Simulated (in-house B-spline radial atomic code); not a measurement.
**Bk IV (Bk3+): [Ne] 3s1 3p6 3d10 4s2 4p6 4d10 4f14 5s2 5p6 5d10 5f9 6s2 6p6 (with a hole in an inner shell)**

All numbers are computed (Dirac-Hartree-Fock, average of configuration; Fermi nucleus of rms radius 5.81532 fm) with a radial B-spline atomic code at the basis-set limit, not measured.

Screening seen three ways: the hydrogenic charge with the same mean radius, Z_r = [3n² - l(l+1)]/(2<r>), the one with the same energy, Z_e = n√(-2ε), and Slater's rules. Values are occupation-weighted means over j. An effective charge above Z reflects the relativistic contraction of the inner shells.

```tsv
shell	electrons	ε (eV)	<r> (bohr)	Z_r	Z_e	Slater
1s	2	-132740	0.0126	119.03	98.77	96.70
2s	2	-25608	0.05201	115.35	86.77	92.85
2p	6	-21394	0.04906	101.92	79.31	92.85
3s	1	-6741.6	0.1357	99.50	66.78	86.10
3p	6	-5529.7	0.1397	89.49	60.48	86.10
3d	10	-4383.7	0.129	81.39	53.85	76.85
4s	2	-1848.7	0.2915	82.32	46.63	70.10
4p	6	-1448.1	0.3129	73.50	41.27	70.10
4d	10	-1010.1	0.3253	64.56	34.47	58.85
4f	14	-588.72	0.3153	57.08	26.31	47.45
5s	2	-459.75	0.5999	62.51	29.07	40.35
5p	6	-327.34	0.6693	54.53	24.53	40.35
5d	10	-174.58	0.7793	44.27	17.91	26.85
6s	2	-93.998	1.326	40.73	15.77	12.60
6p	6	-58.491	1.601	33.11	12.44	12.60
5f	9	-41.046	1.102	28.58	8.68	17.20
```

The least bound orbital is 5f7/2 at -40.28 eV, while the most diffuse is 6p3/2 (<r> = 1.676 bohr against 1.115 bohr): energy order and size order differ. The part-filled 3s shell lies below the filled 6p shell in orbital energy.

Spin-orbit splittings of the orbital energies (j = l + 1/2 above j = l - 1/2 when positive): 2p 5009 eV, 3p 1188 eV, 3d 232.6 eV, 4p 325.6 eV, 4d 59.51 eV, 4f 16.46 eV, 5p 82.15 eV, 5d 12.77 eV, 6p 14.57 eV, 5f 1.778 eV.

For the 1s electron the small component carries 14.4 % of the norm, the zero-frequency Breit interaction raises the level by 612.6 eV, self-energy by 435.9 eV, and vacuum polarisation lowers it by 117.9 eV.

The run behind this took 3 s of wall time on one thread (processor not recorded).
